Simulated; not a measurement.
Abridged output of a molecular run:

```
Functional definition: HF
1592 factors; integrals over basis functions are off by at most 1.2e-3 eV
mean field evaluation 1: about -20598.9991 eV, gradient 3.4e1 eV
mean field evaluation 2: about -20599.2866 eV, gradient 3.4e1 eV
mean field evaluation 4: about -20602.9335 eV, gradient 4.4e0 eV
mean field evaluation 8: about -20603.0179 eV, gradient 3.3e-1 eV
mean field -20603.01879064 eV, -757.1469753284 hartree, gradient 6.2e-6 eV, S^2 0.000000; 0 other end points of the search recorded, 0 dependent functions left out
13 core orbitals not correlated: weight in the atoms' cores, before any rotation towards them, 1.000 or more for the frozen orbitals, at most 0.000 for the correlated occupied ones
reference -20603.01879064 eV, -757.1469753284 hartree; 14, 14 occupied and 248, 248 virtual orbitals, 1592 factors
second order -20.80468503 eV of doubles, -0.00000000 eV of singles
cycle   1  -21.52623744 eV  change   -7.2e-1 eV  update   1.1e-1
cycle   2  -22.12836479 eV  change   -6.0e-1 eV  update   3.3e-2
cycle   3  -22.24651665 eV  change   -1.2e-1 eV  update   1.6e-2
cycle   4  -22.23884368 eV  change    7.7e-3 eV  update   4.4e-3
cycle   5  -22.23826123 eV  change    5.8e-4 eV  update   2.2e-3
cycle   6  -22.23820791 eV  change    5.3e-5 eV  update   6.6e-4
cycle   7  -22.23792869 eV  change    2.8e-4 eV  update   2.8e-4
cycle   8  -22.23795096 eV  change   -2.2e-5 eV  update   1.0e-4
cycle   9  -22.23797275 eV  change   -2.2e-5 eV  update   4.2e-5
cycle  10  -22.23795301 eV  change    2.0e-5 eV  update   1.6e-5
perturbative correction -1.03605589 eV, -0.0380743518 hartree
Total energy: -20626.29279955 eV, -758.0022793800 hartree
```

Its atoms:

Cartesian coordinates in Å:
```
C -1.563 -0.007 0.248
C -0.224 -0.317 0.733
C 0.816 -0.709 -0.055
Al -0.469 1.397 -0.681
S 2.479 -0.693 0.513
H -1.948 -0.670 -0.525
H -2.289 0.220 1.020
H 0.028 0.008 1.741
H 0.643 -1.081 -1.062
H 0.036 2.676 0.099
H -0.286 1.140 -2.230
H 2.777 -1.965 0.198
```

**Question.** Which basis set was used?
A. def2-TZVPPD
B. cc-pV(Q+d)Z
C. def2-TZVPP
D. cc-pV(D+d)Z

**Answer.** C. It gives 275 functions.

**Question.** Write the keys of the input that set method, charge and spin (a neutral closed shell needs none for the last two).

**Answer.** 
```yaml
correlation: {method: ccsd_t}
```

Wall-clock time of a run on this molecule (12 atoms): CCSD(T)/def2-TZVPP single point, 2.7 min. It ran on 4 threads of Arm Neoverse V2. The host was shared with other jobs. The program was a development build.
